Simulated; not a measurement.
**Worked example: the barrier**

An elementary step of CH₁₁BN₂, closed shell (CH₅B ([BH2][CH3]) + NH₃ + NH₃ → BNH₄ ([BH2][NH2]) + CH₄ + NH₃; bonds formed: C2–H7, H5–N8; dative contacts that become bonds: B1–N6; bonds broken: B1–C2, H5–N6, H7–N8). “Start” is the structure reached by relaxing down from the saddle towards the reactants; PBE0-D4/def2-TZVP structures. The saddle:

```json
{"atom": "B1", "x (Å)": "-0.9859", "y (Å)": "0.2660", "z (Å)": "-0.4556"}
{"atom": "C2", "x (Å)": "0.1211", "y (Å)": "-1.1359", "z (Å)": "-0.9360"}
{"atom": "H3", "x (Å)": "-1.6711", "y (Å)": "0.2084", "z (Å)": "-1.4536"}
{"atom": "H4", "x (Å)": "-1.6057", "y (Å)": "-0.0450", "z (Å)": "0.5445"}
{"atom": "H5", "x (Å)": "0.7833", "y (Å)": "0.7955", "z (Å)": "1.1647"}
{"atom": "N6", "x (Å)": "-0.2077", "y (Å)": "1.5614", "z (Å)": "-0.2336"}
{"atom": "H7", "x (Å)": "0.3312", "y (Å)": "-0.6412", "z (Å)": "0.3294"}
{"atom": "N8", "x (Å)": "0.8978", "y (Å)": "-0.1818", "z (Å)": "1.4996"}
{"atom": "H9", "x (Å)": "-0.6783", "y (Å)": "-1.8191", "z (Å)": "-1.2159"}
{"atom": "H10", "x (Å)": "0.5674", "y (Å)": "-0.6957", "z (Å)": "-1.8281"}
{"atom": "H11", "x (Å)": "0.9093", "y (Å)": "-1.7824", "z (Å)": "-0.5166"}
{"atom": "H12", "x (Å)": "0.1403", "y (Å)": "1.9719", "z (Å)": "-1.0911"}
{"atom": "H13", "x (Å)": "-0.8052", "y (Å)": "2.2596", "z (Å)": "0.1914"}
{"atom": "H14", "x (Å)": "1.8656", "y (Å)": "-0.4147", "z (Å)": "1.6762"}
{"atom": "H15", "x (Å)": "0.3381", "y (Å)": "-0.3472", "z (Å)": "2.3246"}
```

Computed with an electronic-structure code (basis: def2-TZVPP and def2-QZVPP); correlated methods freeze the cores.

Energies in eV:

| quantity | saddle | start |
| --- | --- | --- |
| Hartree–Fock, triple zeta (X = 3) | -4839.36180 | -4842.05229 |
| Hartree–Fock, quadruple zeta (X = 4) | -4839.60926 | -4842.29574 |
| MP2 correlation, X = 3 | -22.00139 | -21.35435 |
| MP2 correlation, X = 4 | -23.39381 | -22.73685 |
| CCSD(T) correlation, X = 3 | -24.10726 | -23.54051 |

(1) Work out the barrier at the basis limit: extrapolate Hartree–Fock as E(X) = E∞ + A exp(−7.88 √X) and the MP2 correlation as E(X) = E∞ + B X^−2.97 (the exponents that Neese and Valeev fitted for def2-TZVPP and QZVPP), then add CCSD(T) − MP2 in triple zeta.

The T1 diagnostic stays at or below 0.011.

Answers

(1) Each step is linear, so take the differences first (saddle − start): Hartree–Fock 2.69049 (X = 3) and 2.68648 (X = 4); MP2 correlation -0.64704 and -0.65696; CCSD(T) correlation -0.56675.
Two points give E∞ = E(4) + w [E(4) − E(3)], with w = 1/(exp(7.88 (2 − √3)) − 1) = 0.1377 for Hartree–Fock and w = 1/((4/3)^2.97 − 1) = 0.7407 for the correlation.
Hartree–Fock: 2.68648 + 0.1377 × (-0.00401) = 2.6859 eV.
MP2 correlation: -0.65696 + 0.7407 × (-0.00992) = -0.6643 eV.
CCSD(T) − MP2: -0.56675 − (-0.64704) = 0.0803 eV.
Sum: 2.6859 + (-0.6643) + 0.0803 = 2.1019 eV, or 48.47 kcal/mol. Plain CCSD(T) in triple zeta gives 2.1237 eV, so the larger basis shifts the result by -0.0218 eV.

The step is the kind of exchange with an N–H group that builds nitride films in atomic layer and chemical vapour deposition.

Labels in which every atom is bracketed show which atoms are joined, not bond orders.

For scale, one of the runs: CCSD(T)/def2-TZVPP, 278 basis functions, launched by `dft run in.yaml --threads 8 --pin off --events-out ev --progress --plain --max-ram 19148MiB`. The run took 60 s on 8 CPU threads of an Intel Xeon Platinum 8488C (shared host), with 8.2 GiB of host memory at its peak.
